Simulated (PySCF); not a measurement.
An unknown is described by computed data only.

Formula: C3H14N2OSi3.

* Dipole: 2.13 D [PBE0/pcSseg-1]
* NMR, other nuclei: isotropic shieldings of nuclei other than C and H, by class: 236 (2 N), 322 (1 O), 355 (1 Si), 373 (1 Si), 394 (1 Si) ppm [GIAO PBE0/pcSseg-1]
* 1H NMR: chemical shifts (computed TMS as zero) by class: 5.32 (2 H), 5.31 (1 H), 5.05 (3 H), 3.22 (2 H), 3.21 (2 H), 0.53 (2 H), -0.03 (2 H) ppm [GIAO PBE0/pcSseg-1]
* Rotational structure: rotational constants A, B, C: 1.455, 0.681, 0.518 GHz [GFN2-xTB]
* 13C NMR: chemical shifts (computed TMS as zero) by class: 48.3 (2 C), 2.7 (1 C) ppm [GIAO PBE0/pcSseg-1]

The electronic properties come from PySCF, for the isolated species, density fitting. Levels stand in brackets. Geometry: GFN2-xTB, one conformer, isolated molecule. NMR values are class means; diastereotopic atoms form classes of their own.

Task: Propose a structure and show how it fits.

Result: Numbering: `[SiH3:1][O:2][SiH2:3][CH2:4][SiH:5]1[NH:6][CH2:7][CH2:8][NH:9]1`. Its formula, C3H14N2OSi3, gives 1 degree of unsaturation: 1 ring and 0 π bonds in the structure found. 3 carbons fall into 2 classes; from least to most shielded: ring sp3 carbon bound to nitrogen [C7/C8] (48.3 ppm, 2 C, up to 2.4 ppm apart in this geometry), chain sp3 carbon bound to silicon [C4] (2.7 ppm). Hydrogen classes from least to most shielded: 2 H on an oxygen-bound silicon, Si3 (5.32 ppm), 1 H on an SiH silicon, Si5 (5.31 ppm), 3 H on an oxygen-bound silicon, Si1 (5.05 ppm), 2 H on 2 like atoms (sp3 carbon bound to nitrogen), C7/C8 (3.22 ppm), 2 H on 2 like atoms (sp3 carbon bound to nitrogen), C7/C8 (3.21 ppm), 2 H on 2 silicon-bound nitrogens, N6/N9 (0.53 ppm), 2 H on an sp3 carbon bound to silicon, C4 (-0.03 ppm, a mean of values up to 0.6 ppm apart in this geometry). The other shieldings belong to: 236 ppm, silicon-bound nitrogen [N6/N9]; 322 ppm, siloxane oxygen [O2]; 355 ppm, SiH silicon [Si5]; 373 ppm, oxygen-bound silicon [Si3]; 394 ppm, oxygen-bound silicon [Si1]. The optimised geometry has point group C1 and is an asymmetric top. Structure: `[SiH3]O[SiH2]C[SiH]1NCCN1`. The assignments are read from this structure; whether some other isomer fits the data as well wasn't checked.

Time and hardware: the PBE0/pcSseg-1 NMR shielding run behind this (23 atoms in its input) needed 64 s of wall time on one thread (processor not recorded).
